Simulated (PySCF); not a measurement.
## How the electrostatic solvation energy scales with the dielectric constant

System: H$_{2}$FNSi, singlet, geometry from GFN2-xTB. Level: PBE/def2-SVP (PySCF). Sums are taken with unrounded values, so a last digit can differ.

IEF-PCM at a fixed geometry gives E(solvent) - E(gas) = -3.89 kcal/mol in dimethylsulfoxide (ε = 46.826). Other solvents: methanol (ε = 32.613), 2-propanol (ε = 19.264), n-hexane (ε = 1.8819).

Question: Estimate the other solvents by scaling with f(ε) = (ε - 1)/(2ε + 1) (Onsager, for a dipole).

Answer: f = 0.4842 for dimethylsulfoxide; each estimate is -3.89 × f(ε)/0.4842.
| solvent | f(ε) | estimate (kcal/mol) | IEF-PCM run (kcal/mol) |
|---|---|---|---|
| methanol | 0.4774 | -3.84 | -3.83 |
| 2-propanol | 0.4621 | -3.71 | -3.70 |
| n-hexane | 0.1851 | -1.49 | -1.43 |
The scaling leaves out higher multipoles, the cavity's shape and the solute's polarisation. Cavity and dispersion terms are in neither column.
